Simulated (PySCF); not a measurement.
Two species compared at the same levels of theory.

First species: C5H10GeSi.
InChI=1S/C5H10GeSi/c1-3-7(4-2)5-6/h1,4,7H,2,5H2,6H3/t7-/m0/s1

Second species: C5H10GeSi.
Cartesian coordinates in Å at the PBE0-D3(BJ)/def2-SVP level; atoms count from 1:
```
atom  x, y, z in Å
C1     3.9927    1.4020    1.2665
C2     3.1444    0.6364    0.8558
C3     2.1616   -0.2792    0.3836
C4     1.0388    0.0784   -0.2695
Ge5   -0.2882   -1.2019   -0.8680
C6    -1.9905   -0.8964    0.0553
Si7   -2.6953    0.8359   -0.1329
H8     4.7393    2.0836    1.6302
H9     2.3670   -1.3392    0.5846
H10    0.8702    1.1463   -0.4524
H11    0.2475   -2.6146   -0.5541
H12   -0.5093   -1.0546   -2.3884
H13   -2.7230   -1.6259   -0.3289
H14   -1.8410   -1.1150    1.1255
H15   -1.7283    1.8542    0.3826
H16   -2.9585    1.1334   -1.5754
H17   -3.9783    0.9833    0.6219
```

Levels: B3LYP/def2-SVPD for dipole moment, HOMO energy, LUMO energy, HOMO–LUMO gap, static isotropic polarisability and electronic spatial extent ⟨r²⟩ about the centre of nuclear charge; TDDFT B3LYP/def2-SVPD for lowest singlet excitation; TDA B3LYP/def2-SVPD for lowest triplet excitation (Tamm–Dancoff); ΔSCF B3LYP/def2-SVPD for vertical ionisation energy; PBE0-D3(BJ)/def2-SVP for rotational constant A and rotational constant C. Geometries: PBE0-D3(BJ)/def2-SVP. Each structure is a single optimised conformer of the isolated species, non-relativistic unless stated; the electronic structure was computed with PySCF and density fitting.

The conformers computed, where there is a choice (atom-mapped SMILES and torsion angles):
- `[CH:1]#[C:2][Si@@H:3]([CH:4]=[CH2:5])[CH2:6][GeH3:7]`: C2–Si3–C4–C5 126°, C2–Si3–C6–Ge7 56°
- `[CH:1]#[C:2]/[CH:3]=[CH:4]/[GeH2:5][CH2:6][SiH3:7]`: C3–C4–Ge5–C6 116°, C4–Ge5–C6–Si7 57°

Which of the two has the higher HOMO energy, and by how much?

The second: -6.97 eV against -7.71 eV, a difference of 0.74 eV.

Which has the higher rotational constant C?

The first: 0.587 GHz against 0.534 GHz, a difference of 0.053 GHz.

Which of the two has the higher LUMO energy, and by how much?

The first: -0.83 eV against -1.53 eV, a difference of 0.70 eV.

Which of the two has the higher ⟨r²⟩, and by how much?

The second: 2037 bohr² against 1836 bohr², a difference of 201 bohr².

Which of the two has the higher T1 energy, and by how much?

The first: 4.28 eV against 3.29 eV, a difference of 0.99 eV.

Which has the higher vertical ionisation energy?

The first: 9.55 eV against 8.92 eV, a difference of 0.63 eV.

Which has the higher HOMO–LUMO gap?

The first: 6.88 eV against 5.44 eV, a difference of 1.44 eV.

Which has the higher rotational constant A?

The second: 2.289 GHz against 1.945 GHz, a difference of 0.344 GHz.

On the first: The principal polarisabilities are 94.5, 121.6 and 135.1 au; their mean is the isotropic value. No computed singlet falls in the visible range (750 to 380 nm, 1.65 to 3.26 eV); S1 lies 2.63 eV above its blue end. The calculation is non-relativistic and has no spin–orbit coupling, an omission that weighs most on germanium.

On the second: The dipole matches unit charges of opposite sign 0.14 Å apart (1 e·Å = 4.8032 D). No computed singlet falls in the visible range (750 to 380 nm, 1.65 to 3.26 eV); S1 lies 1.71 eV above its blue end. The calculation is non-relativistic and has no spin–orbit coupling, an omission that weighs most on germanium.

Wall times with 17 atoms in the input: PBE0-D3(BJ)/def2-SVP geometry optimisation (2 runs), 3.2 to 4.4 min each; TDDFT B3LYP/def2-SVPD (2 runs), 7.4 to 8.2 min each. They ran on one thread of Arm Neoverse N1 or Arm Neoverse V1. This isn't a like-for-like benchmark. The hosts were shared with other jobs, which can slow a run.
